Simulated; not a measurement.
Trial structure: [Ti(OH)3]+ (intended: SMILES [OH][Ti+]([OH])[OH]), every atom displaced at random, sigma 0.20 A.

```xyz
7

Ti    -0.0326    -0.0594     0.0207
O      1.5267    -0.1436    -0.7905
H      2.5971    -0.2922    -0.8208
O     -0.6450    -0.8773     1.4725
H     -0.4070    -1.0512     2.3001
O     -1.0371     0.8728    -1.0242
H     -2.0021     1.5509    -1.1577
```
Charge +1, spin multiplicity 1.

Q: Where does a relaxation with PBE0/def2-TZVP, restricted take it?

A: After 17 energy evaluations the energy has fallen by 37.0 kcal/mol and the intended bonds are there. Against the start: Newly counted as bonds: O6–H7 (1.19 → 0.96 Å). The end point (C3): minimum.

Final geometry:
```xyz
7

Ti    -0.1329    -0.3717    -0.2356
O      1.5686    -0.3445    -0.5326
H      2.3706     0.0385    -0.9070
O     -0.6069    -0.7765     1.3754
H     -0.4242    -0.9940     2.2971
O     -1.0468     0.8829    -0.9936
H     -1.7284     1.5652    -1.0036
```

Bonds are judged by distance (1.2 times the sum of covalent radii, 1.32 for bridging hydrogen, 1.5 where pieces are held stiffly; atoms across a flat four-ring of two O, N, S or halogen bridges, and doubly bridged s-block atoms, are not joined).
